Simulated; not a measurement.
`C[S][Cd][OH]` + `O[Si](F)(F)F` → `[OH][Cd][OH]` + `CS[Si](F)(F)F`  (redistribution)

Program: an electronic-structure code. Geometries: PBE0-D4/def2-TZVP. ΔE: electronic, gas phase. CCSD(T)/CBS adds triple-zeta CCSD(T) − MP2 to the extrapolated MP2 energy (def2 sets, frozen cores). DFT in def2-TZVPP. def2 core potentials past Kr. For Cd outer-core shells are correlated without core-valence functions, which leaves a few kJ/mol of doubt a bond. Each species was taken in one conformer, which may not be the lowest.

`C[S][Cd][OH]`:

Cartesian coordinates in Å:
```
C -1.734 0.267 0.033
S -0.785 -1.170 0.628
Cd 1.391 -0.639 0.033
O 3.232 -0.269 -0.565
H -2.775 0.066 0.288
H -1.432 1.189 0.527
H -1.662 0.384 -1.047
H 3.764 0.170 0.103
```

`O[Si](F)(F)F`:

Cartesian coordinates in Å:
```
O 0.898 -0.903 -0.032
Si -0.111 0.343 0.015
F -1.065 0.294 1.264
F -1.033 0.417 -1.256
F 0.750 1.647 0.090
H 0.561 -1.798 -0.081
```

`[OH][Cd][OH]`:

Cartesian coordinates in Å:
```
O -0.545 1.187 -1.480
Cd 0.161 0.066 -0.038
O 1.026 -0.988 1.365
H -1.172 0.717 -2.034
H 0.530 -0.982 2.187
```

`CS[Si](F)(F)F`:

Cartesian coordinates in Å:
```
C 0.284 0.235 1.475
S -1.195 0.428 0.426
Si -0.363 -0.191 -1.376
F 0.860 0.700 -1.823
F -1.463 -0.122 -2.498
F 0.196 -1.665 -1.316
H -0.022 0.531 2.477
H 1.088 0.888 1.140
H 0.615 -0.802 1.495
```

```csv
species,LC-ωPBE energy (Eh)
`C[S][Cd][OH]`,-681.62526
`O[Si](F)(F)F`,-665.00349
`[OH][Cd][OH]`,-319.42893
`CS[Si](F)(F)F`,-1027.15178
```

Question: Work out ΔE.

Answer: ΔE = (-319.42893) + (-1027.15178) − (-681.62526) − (-665.00349) = 0.04804 Eh = +1.31 eV. CCSD(T)/CBS gives +1.39 eV.

Largest T1 diagnostic among the species: 0.017.

The D4 term adds −0.04 eV with B3LYP and −0.02 eV with PBE0; it sums over pairs of atoms, weighted by their polarisabilities, and B3LYP, whose exchange is more repulsive, gets the larger term. From r2SCAN to r2SCAN0 (25 % exact exchange), in def2-TZVPP and without D4, ΔE moves by +0.11 eV. Leaving LDA and LC-ωPBE aside and taking each functional with its dispersion term where it has one, the values, not all of them listed here, spread over 0.33 eV, from revPBE-D4 to BHLYP-D4. LDA lies +0.09 eV from PBE without D4.

B3LYP here is the variant with VWN-RPA as its local correlation; programs differ in this.

Wall-clock times of runs on species here (5 to 9 atoms): revPBE-D4/def2-TZVPP single point (4 runs), 0.35 to 3.2 s each on 2 to 4 threads; PBE-D4/def2-TZVPP single point (4 runs), 0.5 to 3.7 s each on 2 to 4 threads; BHLYP-D4/def2-TZVPP single point (4 runs), 0.5 to 5 s each on 2 to 4 threads; LC-wPBE/def2-TZVPP single point (3 runs), 0.5 to 3.9 s each on 4 threads; PBE0-D4/def2-TZVP vibrational analysis (4 runs), 11 s to 2.6 min each on 2 to 4 threads; CCSD(T)/def2-TZVPP single point (4 runs), 11 s to 4.3 min each on 2 to 4 threads. They ran on various AMD EPYC and Arm Neoverse processors (where recorded). Some hosts were shared with other jobs. The program was a development build.
